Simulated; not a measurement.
Nudged elastic band run: C$_{2}$H$_{6}$BrFSi

Input file:

```yaml
crystal:
  periodic: [false, false, false]
  atoms:
    - { symbol: F, position_ang: [-1.39353, 1.465008, 0.310593] }
    - { symbol: C, position_ang: [-0.030492, 1.356598, 0.439786] }
    - { symbol: C, position_ang: [0.454671, 0.220065, -0.443085] }
    - { symbol: Si, position_ang: [-0.421818, -1.445484, -0.132063] }
    - { symbol: Br, position_ang: [2.369645, -0.002121, -0.136639] }
    - { symbol: H, position_ang: [0.433115, 2.313389, 0.146637] }
    - { symbol: H, position_ang: [0.214659, 1.154762, 1.496058] }
    - { symbol: H, position_ang: [0.355816, 0.495996, -1.50401] }
    - { symbol: H, position_ang: [0.274733, -2.500116, -0.922195] }
    - { symbol: H, position_ang: [-1.848828, -1.363089, -0.560523] }
    - { symbol: H, position_ang: [-0.34267, -1.752009, 1.326143] }
basis:
  gaussian: { orbitals: def2-SVP }
hamiltonian:
  xc: pbe0
neb:
  order_check: false
  images: 9
  f_tol: 0.05
  max_iterations: 32
  final_atoms:
    - { symbol: F, position_ang: [-0.5751488, 1.04685331, 1.58886747] }
    - { symbol: C, position_ang: [-0.07084637, 1.38049867, 0.35998211] }
    - { symbol: C, position_ang: [0.57452321, 0.18886776, -0.3027199] }
    - { symbol: Si, position_ang: [-0.47505037, -1.40367943, -0.24015761] }
    - { symbol: Br, position_ang: [2.31281939, -0.22954753, 0.50157981] }
    - { symbol: H, position_ang: [-0.90495486, 1.72529655, -0.27948499] }
    - { symbol: H, position_ang: [0.64470083, 2.21061566, 0.48522483] }
    - { symbol: H, position_ang: [0.79801259, 0.44241443, -1.35024885] }
    - { symbol: H, position_ang: [0.15301198, -2.40494223, -1.14933592] }
    - { symbol: H, position_ang: [-1.84796957, -1.0763971, -0.73893724] }
    - { symbol: H, position_ang: [-0.54379702, -1.93698111, 1.14593229] }
  initial_path:
    images:
      - { positions_ang: [[-1.39353, 1.465008, 0.310593], [-0.030492, 1.356598, 0.439786], [0.454671, 0.220065, -0.443085], [-0.421818, -1.445484, -0.132063], [2.369645, -0.002121, -0.136639], [0.433115, 2.313389, 0.146637], [0.214659, 1.154762, 1.496058], [0.355816, 0.495996, -1.50401], [0.274733, -2.500116, -0.922195], [-1.848828, -1.363089, -0.560523], [-0.34267, -1.752009, 1.326143]] }
      - { positions_ang: [[-1.27651016, 1.34868762, 0.51501449], [-0.03075439, 1.35860414, 0.43345929], [0.46203092, 0.21392875, -0.43172311], [-0.41904241, -1.42930838, -0.15572559], [2.36271701, -0.04428422, -0.05173791], [0.21929389, 2.2636017, 0.0747085], [0.32416185, 1.31714885, 1.37234972], [0.42495185, 0.49273615, -1.48563437], [0.25349325, -2.49302148, -0.92950437], [-1.84537846, -1.32607435, -0.61553489], [-0.40966237, -1.75901978, 1.29503024]] }
      - { positions_ang: [[-1.15949032, 1.23236723, 0.71943598], [-0.03101678, 1.36061028, 0.42713258], [0.46939084, 0.20779251, -0.42036121], [-0.41626681, -1.41313276, -0.17938819], [2.35578902, -0.08644744, 0.03316319], [0.00547278, 2.2138144, 0.00277999], [0.4336647, 1.47953569, 1.24864145], [0.4940877, 0.4894763, -1.46725874], [0.23225351, -2.48592695, -0.93681374], [-1.84192892, -1.28905969, -0.67054678], [-0.47665473, -1.76603056, 1.26391748]] }
      - { positions_ang: [[-1.04247048, 1.11604685, 0.92385747], [-0.03127916, 1.36261641, 0.42080587], [0.47675075, 0.20165626, -0.40899932], [-0.41349122, -1.39695714, -0.20305078], [2.34886103, -0.12861067, 0.11806428], [-0.20834833, 2.1640271, -0.06914851], [0.54316755, 1.64192254, 1.12493317], [0.56322356, 0.48621645, -1.44888311], [0.21101376, -2.47883243, -0.94412311], [-1.83847937, -1.25204504, -0.72555867], [-0.5436471, -1.77304134, 1.23280471]] }
      - { positions_ang: [[-0.92545064, 0.99972647, 1.12827896], [-0.03154155, 1.36462255, 0.41447916], [0.48411067, 0.19552001, -0.39763742], [-0.41071562, -1.38078152, -0.22671338], [2.34193304, -0.17077389, 0.20296538], [-0.42216944, 2.11423979, -0.14107702], [0.6526704, 1.80430939, 1.00122489], [0.63235941, 0.4829566, -1.43050748], [0.18977402, -2.4717379, -0.95143248], [-1.83502983, -1.21503038, -0.78057055], [-0.61063946, -1.78005212, 1.20169195]] }
      - { positions_ang: [[-0.80843079, 0.88340608, 1.33270045], [-0.03180394, 1.36662869, 0.40815245], [0.49147059, 0.18938376, -0.38627553], [-0.40794003, -1.3646059, -0.25037597], [2.33500505, -0.21293711, 0.28786647], [-0.63599055, 2.06445249, -0.21300552], [0.76217325, 1.96669624, 0.87751661], [0.70149526, 0.47969675, -1.41213185], [0.16853427, -2.46464338, -0.95874185], [-1.83158029, -1.17801573, -0.83558244], [-0.67763183, -1.7870629, 1.17057919]] }
      - { positions_ang: [[-0.7617744, 0.91609553, 1.38393385], [-0.03961242, 1.36940269, 0.39851838], [0.50808111, 0.18928056, -0.3695644], [-0.4213621, -1.3724206, -0.2483323], [2.33056792, -0.2162592, 0.33060914], [-0.68978341, 1.9966213, -0.22630141], [0.73867876, 2.01548012, 0.79905826], [0.72079873, 0.47224029, -1.39975525], [0.16542981, -2.45270315, -0.99686067], [-1.83485814, -1.157692, -0.8162534], [-0.65086486, -1.81704655, 1.16564981]] }
      - { positions_ang: [[-0.715118, 0.94878498, 1.43516726], [-0.04742091, 1.37217668, 0.38888432], [0.52469164, 0.18917736, -0.35285328], [-0.43478417, -1.38023531, -0.24628863], [2.32613079, -0.21958128, 0.37335181], [-0.74357627, 1.92879011, -0.23959731], [0.71518428, 2.064264, 0.7205999], [0.74010219, 0.46478382, -1.38737865], [0.16232536, -2.44076292, -1.03497948], [-1.838136, -1.13736828, -0.79692436], [-0.6240979, -1.84703019, 1.16072043]] }
      - { positions_ang: [[-0.6684616, 0.98147442, 1.48640066], [-0.0552294, 1.37495068, 0.37925025], [0.54130216, 0.18907416, -0.33614215], [-0.44820624, -1.38805001, -0.24424496], [2.32169365, -0.22290336, 0.41609447], [-0.79736914, 1.86095893, -0.2528932], [0.6916898, 2.11304789, 0.64214155], [0.75940566, 0.45732736, -1.37500205], [0.1592209, -2.42882269, -1.07309829], [-1.84141386, -1.11704455, -0.77759532], [-0.59733094, -1.87701383, 1.15579105]] }
      - { positions_ang: [[-0.6218052, 1.01416387, 1.53763407], [-0.06303788, 1.37772467, 0.36961618], [0.55791269, 0.18897096, -0.31943103], [-0.46162831, -1.39586472, -0.24220129], [2.31725652, -0.22622545, 0.45883714], [-0.851162, 1.79312774, -0.2661891], [0.66819531, 2.16183177, 0.56368319], [0.77870913, 0.4498709, -1.36262545], [0.15611644, -2.41688246, -1.11121711], [-1.84469171, -1.09672082, -0.75826628], [-0.57056398, -1.90699747, 1.15086167]] }
      - { positions_ang: [[-0.5751488, 1.04685331, 1.58886747], [-0.07084637, 1.38049867, 0.35998211], [0.57452321, 0.18886776, -0.3027199], [-0.47505037, -1.40367943, -0.24015761], [2.31281939, -0.22954753, 0.50157981], [-0.90495486, 1.72529655, -0.27948499], [0.64470083, 2.21061566, 0.48522483], [0.79801259, 0.44241443, -1.35024885], [0.15301198, -2.40494223, -1.14933592], [-1.84796957, -1.0763971, -0.73893724], [-0.54379702, -1.93698111, 1.14593229]] }
```

Run as:

```bash
$ dft run input.yaml --threads 2 --pin off --max-ram 3072MiB --backend cpu --events-out ev --progress --plain --runs-dir out
```

Output, in part (warnings, iteration lines, the closing report on the highest movable image, with atoms numbered from 0):

```
NEB end point (image 0): max|allowed force component| = 7.463e-3 eV/Å (the criterion of neb.relax_end_points is 1.000e-2)
NEB end point (image 10): max|allowed force component| = 1.040e-2 eV/Å (the criterion of neb.relax_end_points is 1.000e-2)
NEB iter   1: max|band force component| = 1.645e1 eV/Å  barrier→ = 3.0032 eV  barrier← = 3.0102 eV  Δτ_max = 0.1962 Å  (280 SCF iters)
NEB iter   2: max|band force component| = 3.638e0 eV/Å  barrier→ = 0.3556 eV  barrier← = 0.3626 eV  Δτ_max = 0.1971 Å  (255 SCF iters)
NEB iter   3: max|band force component| = 1.512e0 eV/Å  barrier→ = 0.1211 eV  barrier← = 0.1280 eV  Δτ_max = 0.1011 Å  (256 SCF iters)
NEB iter   4: max|band force component| = 5.454e-1 eV/Å  barrier→ = 0.1053 eV  barrier← = 0.1123 eV  Δτ_max = 0.0298 Å  (254 SCF iters)
NEB iter   5: max|band force component| = 1.141e-1 eV/Å  barrier→ = 0.1010 eV  barrier← = 0.1079 eV  CI = image 5  Δτ_max = 0.0219 Å  (258 SCF iters)
NEB iter   6: max|band force component| = 6.380e-2 eV/Å  barrier→ = 0.1003 eV  barrier← = 0.1073 eV  CI = image 5  Δτ_max = 0.0113 Å  (222 SCF iters)
NEB iter   7: max|band force component| = 2.447e-2 eV/Å  barrier→ = 0.1002 eV  barrier← = 0.1072 eV  CI = image 5  Δτ_max = 0.0000 Å  (445 SCF iters)
Total energy: -82780.98575763 eV, -3042.1451156254 hartree
Atom 0 at    -1.211346     1.013480     1.032656 Å, force     0.004706     0.001903    -0.000456 eV/Å
Atom 1 at    -0.039307     1.383040     0.406531 Å, force    -0.007717    -0.000408     0.006829 eV/Å
Atom 2 at     0.531496     0.209946    -0.384453 Å, force    -0.005089     0.006517    -0.004509 eV/Å
Atom 3 at    -0.468484    -1.406140    -0.173871 Å, force     0.004308    -0.007481    -0.000331 eV/Å
Atom 4 at     2.388303    -0.166095     0.115719 Å, force     0.003302    -0.003410     0.000459 eV/Å
Atom 5 at    -0.270125     2.229893    -0.260065 Å, force     0.004179     0.002407    -0.001606 eV/Å
Atom 6 at     0.669438     1.720098     1.177706 Å, force    -0.003307     0.001571    -0.000036 eV/Å
Atom 7 at     0.587506     0.444160    -1.457073 Å, force     0.002020    -0.001592    -0.000894 eV/Å
Atom 8 at     0.205796    -2.435364    -1.017131 Å, force    -0.000390    -0.000815    -0.002937 eV/Å
Atom 9 at    -1.862882    -1.211660    -0.669287 Å, force    -0.001019     0.000191     0.001127 eV/Å
Atom 10 at    -0.465094    -1.838359     1.249969 Å, force    -0.000994     0.001118     0.002355 eV/Å
Dipole moment:    -0.022906     0.219116    -0.218753 e Å
```

It converged. A vibrational analysis at the climbing image gives one clearly imaginary mode, 104i cm⁻¹: a first-order saddle point.

Final band (atoms are numbered from 1 in the order of the input):

```
image  path coordinate (Å)  energy (kcal/mol)  dihedral H7–C2–C3–Br5 (°)
    0                 0.00                0.0                        -56
    1                 0.31                0.2                        -47
    2                 0.63                0.8                        -38
    3                 0.94                1.5                        -27
    4                 1.25                2.1                        -17
    5                 1.56                2.3                         -6
    6                 1.88                2.1                          5
    7                 2.19                1.5                         16
    8                 2.51                0.7                         27
    9                 2.83                0.1                         37
   10                 3.14               -0.2                         46
```

Time of the run: 5.1 min on 2 threads of Arm Neoverse V1 (shared host), peak memory 0.36 GiB.
